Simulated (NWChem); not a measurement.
Species: CH$_{4}$AlF$_{3}$O; SMILES of its parts OC.[F][Al]([F])[F]

```xyz
10

Al    -0.0618     0.6083     0.0163
F      1.4735     1.1622    -0.3252
F     -0.8414     1.2722     1.3175
F     -1.0139     0.1412    -1.2663
C     -0.0167    -2.3361    -0.0544
O      0.5689    -1.1540     0.5641
H      0.1596    -2.3276    -1.1313
H     -1.0851    -2.2786     0.1433
H      0.4108    -3.2223     0.4176
H      1.5340    -1.1328     0.4316
```
Atoms are numbered in this order, from 1.

Program: NWChem. Pople sets run with spherical d functions. The geometry was optimised at B3LYP/6-31G* (spherical d). Vzz is the largest principal value of the second derivative of the potential at the nucleus (NWChem prints the opposite sign); η is the asymmetry. Non-relativistic.

```tsv
level	Vzz Al1 (a.u.)	η Al1	Vzz O6 (a.u.)	η O6
PBE0/cc-pVTZ	0.622	0.08	-1.709	0.73
PBE0/6-31G*	0.534	0.06	[?]	0.71
Hartree-Fock/def2-SVP	0.562	0.08	-1.737	0.74
Hartree-Fock/6-31G*	0.538	0.06	-1.695	0.73
```

Q: Complete the blanks.

A: 
- PBE0/6-31G*, Vzz O6 (a.u.): -1.659
